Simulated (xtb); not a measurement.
xtb input (GFN1-xTB):

```bash
xtb mol.xyz --gfn 1 --opt tight --chrg 0 --uhf 1
```
mol.xyz:
```
2

In    -0.00000000    -0.00000000    -0.27269741
O      0.00000000     0.00000000     1.67027163
```

End of the output:

```
         :::::::::::::::::::::::::::::::::::::::::::::::::::::
         ::                     SUMMARY                     ::
         :::::::::::::::::::::::::::::::::::::::::::::::::::::
         :: total energy              -6.147261521081 Eh    ::
         :: gradient norm              0.000000073998 Eh/a0 ::
         :: HOMO-LUMO gap              6.846447561849 eV    ::
         ::.................................................::
         :: SCC energy                -6.152276326026 Eh    ::
         :: -> electrostatic           0.063331792451 Eh    ::
         :: repulsion energy           0.005251303558 Eh    ::
         :: dispersion energy         -0.000236498612 Eh    ::
         :: halogen bond corr.         0.000000000000 Eh    ::
         :: add. restraining           0.000000000000 Eh    ::
         :: total charge               0.000000000127 e     ::
         :::::::::::::::::::::::::::::::::::::::::::::::::::::

           -------------------------------------------------
          |                Property Printout                |
           -------------------------------------------------

    * Orbital Energies and Occupations

         #    Occupation            Energy/Eh            Energy/eV
      -------------------------------------------------------------
         1        2.0000           -0.6974485             -18.9785
         2        2.0000           -0.6004275             -16.3385
         3        2.0000           -0.4354007             -11.8479
         4        2.0000           -0.4354007             -11.8479
         5        1.0000           -0.3983450             -10.8395 (HOMO)
         6                         -0.1467427              -3.9931 (LUMO)
         7                         -0.1467427              -3.9931
         8                         -0.1457104              -3.9650
         9                         -0.1457104              -3.9650
        10                         -0.1308637              -3.5610
        11                         -0.1027626              -2.7963
        12                         -0.1027626              -2.7963
        13                          0.2191484               5.9633
      -------------------------------------------------------------
                  HL-Gap            0.2516023 Eh            6.8464 eV
             Fermi-level           -0.3445437 Eh           -9.3755 eV

  Mulliken/CM5 charges         n(s)   n(p)   n(d)
     1In    0.53412  0.59122   1.856  0.539  0.071
     2O    -0.53412 -0.59122   1.770  4.764  0.000

Wiberg/Mayer (AO) data.
largest (>0.10) Wiberg bond orders for each atom

 ---------------------------------------------------------------------------
     #   Z sym  total        # sym  WBO       # sym  WBO       # sym  WBO
 ---------------------------------------------------------------------------
     1  49 In   1.252 --     2 O    1.252
     2   8 O    1.252 --     1 In   1.252
 ---------------------------------------------------------------------------

Topologies differ in total number of bonds
Writing topology from bond orders to xtbtopo.mol

 dipole moment from electron density (au)
     X       Y       Z
  -0.0000  -0.0000  -2.4247  total (Debye):    6.163

           -------------------------------------------------
          |                Geometry Summary                 |
           -------------------------------------------------

      molecular mass/u    :      130.8174915
   center of mass at/Å    :        0.0000000       0.0000000      -0.0398135
  moments of inertia/u·Å² :        0.0000000E+00   0.5370087E+02   0.5370087E+02
rotational constants/cm⁻¹ :             Infinity   0.3139173E+00   0.3139173E+00

optimized geometry written to: xtbopt.xyz

           -------------------------------------------------
          | TOTAL ENERGY               -6.147261521081 Eh   |
          | GRADIENT NORM               0.000000073998 Eh/α |
          | HOMO-LUMO GAP               6.846447561849 eV   |
           -------------------------------------------------

------------------------------------------------------------------------
------------------------------------------------------------------------
 total:
Note: The following floating-point exceptions are signalling: IEEE_DIVIDE_BY_ZERO IEEE_DENORMAL
normal termination of xtb
 SCF:
 ANC optimizer:
```
